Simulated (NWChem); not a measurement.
```
               SMILES         formula  geometry optimised at
-  ------------------  --------------  ---------------------
A         [Cl][Sn][I]  SnICl, singlet          PBE0/def2-SVP
B   C1[C@H](B(C=1)O)F         C3H4BFO          PBE0/def2-SVP
C  [Bi]([OH])([F])[F]          BiHOF2    PBE-D3(BJ)/def2-SVP
D     O[Si](Cl)(Cl)Br       SiHOBrCl2          PBE0/def2-SVP
```

Problem. Rank by dipole moment, lowest first, as NWChem gives it at MPW1K/def2-SVP; def2 core potentials past Kr. Flexible species stand in one conformer each, which need not be the lowest.

Solution. B (1.01 D), D (1.85 D), A (3.27 D), C (3.63 D)
